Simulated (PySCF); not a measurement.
# Electronic absorption of C6H14Ge

C6H14Ge.
Atom-mapped SMILES: `[CH2:1]=[C:2]([CH3:3])[C@@H:4]([CH3:5])[CH2:6][GeH3:7]` (hydrogens: H8, H9 on C1; H10, H11, H12 on C3; H13 on C4; H14, H15, H16 on C5; H17, H18 on C6; H19, H20, H21 on Ge7)

Theory: TDDFT CAM-B3LYP/def2-SVPD, vertical, gas phase, core orbitals frozen in the response (PySCF). Isolated species at its PBE0-D3(BJ)/def2-SVP geometry (one conformer only). The CAM-B3LYP/def2-SVPD calculation is non-relativistic and has no spin–orbit coupling, an omission that weighs most on germanium. Torsions of this conformer, `[CH2:1]=[C:2]([CH3:3])[C@@H:4]([CH3:5])[CH2:6][GeH3:7]`: C1–C2–C4–C5 120°, C2–C4–C6–Ge7 52°.

Task: Predict the UV-vis stick spectrum at this level.

Result: 

```json
{"state": "S1", "E (eV)": "6.96", "E (kJ/mol)": "671", "λ (nm)": "178.2", "f": "0.016", "main configurations (H = HOMO, L = LUMO)": "H→L (73%), H→L+3 (12%)"}
{"state": "S2", "E (eV)": "7.05", "E (kJ/mol)": "680", "λ (nm)": "175.9", "f": "0.265", "main configurations (H = HOMO, L = LUMO)": "H→L+1 (78%), H→L+2 (14%)"}
{"state": "S3", "E (eV)": "7.70", "E (kJ/mol)": "743", "λ (nm)": "161.1", "f": "0.0074", "main configurations (H = HOMO, L = LUMO)": "H→L+3 (50%), H→L+5 (13%), H→L (10%)"}
{"state": "S4", "E (eV)": "7.77", "E (kJ/mol)": "749", "λ (nm)": "159.6", "f": "0.021", "main configurations (H = HOMO, L = LUMO)": "H→L+2 (44%), H→L+4 (14%), H→L+5 (10%)"}
{"state": "S5", "E (eV)": "7.85", "E (kJ/mol)": "758", "λ (nm)": "157.9", "f": "0.020", "main configurations (H = HOMO, L = LUMO)": "H-1→L (30%), H→L+4 (15%), H→L+2 (10%)"}
{"state": "S6", "E (eV)": "7.88", "E (kJ/mol)": "760", "λ (nm)": "157.4", "f": "0.035", "main configurations (H = HOMO, L = LUMO)": "H-1→L+1 (25%), H-2→L+1 (11%), H-1→L (9%)"}
{"state": "S7", "E (eV)": "7.89", "E (kJ/mol)": "761", "λ (nm)": "157.1", "f": "0.0052", "main configurations (H = HOMO, L = LUMO)": "H-1→L (39%), H→L+4 (21%), H→L+2 (11%)"}
{"state": "S8", "E (eV)": "8.20", "E (kJ/mol)": "791", "λ (nm)": "151.2", "f": "0.038", "main configurations (H = HOMO, L = LUMO)": "H-1→L+1 (44%), H-4→L+1 (13%), H-2→L+1 (8%)"}
{"state": "S9", "E (eV)": "8.24", "E (kJ/mol)": "795", "λ (nm)": "150.4", "f": "0.013", "main configurations (H = HOMO, L = LUMO)": "H→L+5 (46%), H→L+4 (22%), H→L+3 (11%)"}
{"state": "S10", "E (eV)": "8.43", "E (kJ/mol)": "813", "λ (nm)": "147.1", "f": "0.018", "main configurations (H = HOMO, L = LUMO)": "H→L+6 (69%)"}
```

Triplets, Tamm–Dancoff:

```
state  E (eV)  λ (nm)     main configurations (H = HOMO, L = LUMO)
   T1    4.30   288.0                     H→L+1 (49%), H→L+2 (38%)
   T2    6.86   180.8          H→L (61%), H→L+3 (16%), H→L+1 (11%)
   T3    7.47   165.9  H-1→L+1 (28%), H-2→L+1 (16%), H-4→L+1 (11%)
   T4    7.54   164.5      H-1→L (41%), H→L+3 (17%), H-1→L+3 (10%)
```

The lowest singlet lies at 6.96 eV (178 nm, vacuum ultraviolet) and is weak; its leading configuration is HOMO→LUMO (73%). The most intense listed level is S2 at 7.05 eV (176 nm, f = 0.265), 0.09 eV above S1. Löwdin shares by element: HOMO carbon 80% or more (atoms not listed hold the other 20%); LUMO germanium 38%, hydrogen 12% or more, carbon 6% or more (atoms not listed hold the other 45%). Weighted by f, the mean energy of these states is 7.40 eV. Orbital energies (eV): HOMO-3 -10.47, HOMO-2 -10.34, HOMO-1 -9.65, HOMO -8.50, LUMO 1.04, LUMO+1 1.31, LUMO+2 1.60. Of the 10 states listed, 8 reach f = 0.01 and none stays under 0.0005. The vertical ionisation energy (ΔSCF) is 9.18 eV, 0.75 eV above S10. Only the lowest 10 singlets were computed, as vertical energies without vibronic structure.

The run took 12 min on Arm Neoverse N1, one thread, no GPU, on a shared host, and the process peaked at 1.3 GiB of memory.
